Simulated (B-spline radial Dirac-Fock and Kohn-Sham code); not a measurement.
Characteristic X-ray lines: At⁶²⁺

System: the At⁶²⁺ ion in the configuration [Ar] 3d5.

Level of theory: Dirac-Fock ΔSCF + Breit + QED; a radial B-spline solver. A line energy is the difference of two single-hole energies; the list is a selection of electric-dipole transitions between resolved j subshells. The model has no electron correlation.

```csv
line,energy (eV),wavelength (Å)
K-M3,92917.2,0.13344
K-M2,92265.2,0.13438
K-L3,81640.5,0.15187
K-L2,79040.8,0.15686
L1-M3,14553.2,0.85194
L1-M2,13901.2,0.89190
L2-M1,12938.3,0.95827
L3-M1,10338.6,1.1992
```

Values without a named source are computed, but for edge energies of neutral atoms, which are taken from tables.
